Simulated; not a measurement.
Og, configuration [Rn] 5f14 6d10 7s1.75 7p6 6f0.25 (fractional occupations, a model configuration).

Method: Dirac Kohn-Sham, LDA (Slater exchange, Perdew-Wang correlation), spin-unpolarised, spherical densities, finite nucleus; open shells fill j = l - 1/2 first; Fermi nuclear charge, rms radius 6.14 fm (estimated from 0.836 A^(1/3) + 0.57 fm); computed with a radial shooting solver on a logarithmic mesh with Libxc functionals.

Energy parts (Ry):
| part | energy |
|---|---|
| total | -109630.1226 |
| kinetic | 167444.5369 |
| electron-nucleus | -313726.1473 |
| Hartree | 38167.8041 |
| exchange-correlation | -1516.3163 |

Orbitals (lengths in bohr, moments of r in powers of bohr):
| orbital | occ. | eigenvalue (Ry) | <r^2> | <1/r> | <r^4> |
|---|---|---|---|---|---|
| 1s1/2 | 2 | -16272.31 | 0.0001160 | 214.6 | 4.405e-08 |
| 2s1/2 | 2 | -3398.711 | 0.001627 | 58.83 | 5.048e-06 |
| 2p1/2 | 2 | -3334.720 | 0.001008 | 60.76 | 2.490e-06 |
| 2p3/2 | 4 | -2250.083 | 0.002155 | 30.63 | 9.226e-06 |
| 3s1/2 | 2 | -923.0838 | 0.01092 | 20.21 | 0.0001853 |
| 3p1/2 | 2 | -887.1206 | 0.009377 | 20.56 | 0.0001450 |
| 3p3/2 | 4 | -622.3984 | 0.01536 | 12.58 | 0.0003709 |
| 3d3/2 | 4 | -561.2573 | 0.01116 | 12.47 | 0.0002201 |
| 3d5/2 | 6 | -519.3959 | 0.01265 | 11.44 | 0.0002754 |
| 4s1/2 | 2 | -271.7641 | 0.04913 | 8.504 | 0.003462 |
| 4p1/2 | 2 | -253.0798 | 0.04703 | 8.520 | 0.003251 |
| 4p3/2 | 4 | -176.2810 | 0.07074 | 5.817 | 0.007218 |
| 4d3/2 | 4 | -146.1737 | 0.06645 | 5.652 | 0.006690 |
| 4d5/2 | 6 | -134.5812 | 0.07295 | 5.279 | 0.008012 |
| 4f5/2 | 6 | -95.22657 | 0.06126 | 5.075 | 0.006268 |
| 4f7/2 | 8 | -91.75589 | 0.06406 | 4.937 | 0.006811 |
| 5s1/2 | 2 | -75.25779 | 0.1862 | 3.939 | 0.04802 |
| 5p1/2 | 2 | -66.48475 | 0.1901 | 3.866 | 0.05080 |
| 5p3/2 | 4 | -43.52585 | 0.2806 | 2.819 | 0.1102 |
| 5d3/2 | 4 | -30.49049 | 0.3087 | 2.624 | 0.1380 |
| 5d5/2 | 6 | -27.38637 | 0.3385 | 2.469 | 0.1659 |
| 5f5/2 | 6 | -11.73203 | 0.4238 | 2.140 | 0.2853 |
| 5f7/2 | 8 | -11.01081 | 0.4437 | 2.083 | 0.3131 |
| 6s1/2 | 2 | -16.24431 | 0.7226 | 1.801 | 0.7210 |
| 6p1/2 | 2 | -12.78473 | 0.7962 | 1.704 | 0.8890 |
| 6p3/2 | 4 | -7.29071 | 1.242 | 1.264 | 2.184 |
| 6d3/2 | 4 | -3.06817 | 1.795 | 1.041 | 4.907 |
| 6d5/2 | 6 | -2.55163 | 2.037 | 0.9699 | 6.394 |
| 6f5/2 | 0.25 | -0.01344 | 1647 | 0.02668 | 3266000 |
| 6f7/2 | 0 | -0.01344 | 1647 | 0.02668 | 3266000 |
| 7s1/2 | 1.75 | -2.15770 | 3.622 | 0.7351 | 19.08 |
| 7p1/2 | 2 | -1.24280 | 4.836 | 0.6326 | 35.79 |
| 7p3/2 | 4 | -0.54476 | 9.495 | 0.4363 | 144.1 |
| 7d3/2 | 0 | -0.01877 | 1287 | 0.03494 | 2141000 |
| 7d5/2 | 0 | -0.01866 | 1332 | 0.03165 | 2239000 |
| 7f5/2 | 0 | -0.00192 | 3270 | 0.02175 | 1.499e+07 |
| 7f7/2 | 0 | -0.00192 | 3270 | 0.02175 | 1.499e+07 |

The highest occupied level is 6f5/2 at -0.183 eV. The configuration is held as typed, so some empty levels lie below it. The electron density at the nucleus is 6.072e+07 e/bohr^3. Summed over all electrons, <r^2> = 506.6 bohr^2, which gives a Langevin (diamagnetic) susceptibility term of -401 x 10^-6 cm^3/mol. The density falls to 0.001 e/bohr^3 at r = 4.77 bohr.

The run behind this took 0.29 s (wall time) on one thread (processor not recorded).
